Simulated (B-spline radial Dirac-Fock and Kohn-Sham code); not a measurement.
**X-ray scattering factor of No⁸⁶⁺**

System: No⁸⁶⁺ in the configuration [Ne] 3s2 3p4.

These are calculated numbers from a radial finite-basis atomic code; the model is configuration-average Dirac-Fock orbitals. f₀ is the Fourier transform of the spherical electron density, S the Waller-Hartree incoherent function, and s = sin θ/λ. The electron scattering factor follows from the Mott-Bethe formula f_e = 0.023934 Å⁻¹·(Z − f₀)/s².

```tsv
s (Å⁻¹)	f₀	S	f_e (Å)
0	16.000	0.000	–
0.05	15.998	0.003	823.351
0.1	15.991	0.011	205.854
0.15	15.980	0.025	91.503
0.2	15.964	0.044	51.480
0.25	15.944	0.068	32.955
0.3	15.919	0.098	22.892
0.35	15.890	0.133	16.824
0.4	15.857	0.173	12.886
0.45	15.819	0.219	10.186
0.5	15.777	0.269	8.255
0.6	15.681	0.384	5.739
0.7	15.568	0.517	4.222
0.8	15.440	0.667	3.237
0.9	15.298	0.833	2.562
1	15.141	1.013	2.079
1.1	14.971	1.206	1.721
1.2	14.789	1.411	1.450
1.4	14.392	1.847	1.070
1.6	13.957	2.311	0.823
1.8	13.495	2.790	0.654
2	13.012	3.274	0.532
2.5	11.770	4.455	0.346
3	10.561	5.531	0.243
3.5	9.464	6.469	0.181
4	8.519	7.274	0.140
5	7.090	8.563	0.091
6	6.125	9.565	0.064
```

f₀ starts at the number of electrons, 16, and has fallen to half at s ≈ 4.36 Å⁻¹. The sum of ⟨r²⟩ over the electrons is 0.1224 bohr². For an ion f_e diverges as s goes to zero, because of the net charge.
